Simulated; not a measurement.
Reaction (formal exchange of groups at a B–C bond): `C=C[B](C)[InH2]` + `CF` → `C[B]([InH2])CF` + `C=C`

Program: an electronic-structure code. Geometries: PBE0-D4/def2-TZVP. ΔE: electronic, gas phase. CCSD(T)/CBS is the MP2 limit (def2-TZVPP, def2-QZVPP) plus CCSD(T) − MP2 in def2-TZVPP, frozen cores. This one scheme is used for every species. Functionals use def2-TZVPP. def2 core potentials past Kr. For In outer-core shells are correlated without core-valence functions, which leaves a few kJ/mol of doubt a bond. One conformer a species, not always the lowest.

`C=C[B](C)[InH2]`:

```xyz
13

C    -1.610    1.381   -0.572
C    -0.782    0.432   -1.019
B     0.255   -0.300   -0.132
C     1.456   -1.039   -0.807
In    0.058   -0.246    2.126
H    -2.279    1.934   -1.225
H    -1.634    1.663    0.479
H    -0.810    0.220   -2.091
H     1.860   -1.889   -0.253
H     1.263   -1.344   -1.842
H     2.273   -0.300   -0.852
H     0.559    1.063    3.157
H    -0.610   -1.575    3.030
```

`CF`:

```xyz
5

C    -0.001   -0.028   -0.054
F     0.022    0.597    1.172
H     0.666   -0.892   -0.027
H     0.334    0.676   -0.820
H    -1.021   -0.353   -0.271
```

`C[B]([InH2])CF`:

```xyz
12

C    -1.325    1.102    0.120
B    -0.117    0.124   -0.015
In   -0.101   -2.131   -0.151
C     1.332    0.696   -0.023
F     2.322   -0.297   -0.083
H    -1.723    0.976    1.138
H    -2.157    0.846   -0.541
H    -1.084    2.162   -0.007
H    -0.051   -3.161    1.243
H    -0.104   -2.979   -1.663
H     1.477    1.358   -0.889
H     1.530    1.303    0.871
```

`C=C`:

Z-matrix (Å, degrees):
```
C
C 1 1.323
H 1 1.085 2 121.7
H 1 1.085 2 121.7 3 -180.0
H 2 1.085 1 121.7 3 -0.0
H 2 1.085 1 121.7 3 -180.0
```

```csv
level,ΔE (kJ/mol)
ωB97M-V,2.4
CCSD/def2-SVP,4.3
```

(1) What does CCSD(T)/CBS give? (Estimate.)

(2) What do rigid-rotor, harmonic-oscillator terms from PBE0-D4/def2-TZVP frequencies (298.15 K, 1 bar) make of the CCSD(T)/CBS value? (Estimate.)

Largest T1 diagnostic among the species: 0.013.

Answers

(1) Computed: +9.6 kJ/mol. The listed levels differ from it by -7.2, -5.3 kJ/mol.

(2) The calculation gave: ΔZPE = -2.7 kJ/mol, ΔH = +6.4 kJ/mol, ΔS = -13 J/(mol·K), ΔG = +10.4 kJ/mol. Modes under 50 cm⁻¹ make the entropy rough.

At CCSD(T), def2-SVP lies −3.3 kJ/mol from the extrapolated value and def2-TZVPP +0.2 kJ/mol. Leaving LDA and LC-ωPBE aside and taking each functional with its dispersion term where it has one, the values, not all of them listed here, spread over 7.5 kJ/mol, from ωB97M-V to PBE-QIDH.

CCSD(T)/CBS has its own doubt, a few kJ/mol and more with outer-core shells, so smaller differences from it don't rank the levels.

Wall-clock times of runs on species here (5 to 13 atoms): PBE0-D4/def2-TZVPP single point (4 runs), 0.5 to 3.5 s each on 2 to 4 threads; CCSD(T)/def2-SVP single point (4 runs), 0.25 to 9 s each on 2 to 4 threads; wB97M-V/def2-TZVPP single point (4 runs), 2 to 12 s each on 2 to 4 threads; CCSD(T)/def2-QZVPP single point (2 runs), 7 to 16 s each on 2 threads, plus one NVIDIA H100 GPU for one of the runs; PBE0-D4/def2-TZVP relaxation (4 runs), 2.9 to 66 s each on 2 to 4 threads; CCSD(T)/def2-TZVPP single point (4 runs), 1.5 s to 3.5 min each on 2 to 4 threads. They ran on various AMD EPYC and Intel Xeon processors (where recorded). Some hosts and some GPUs were shared, and the program was a development build.
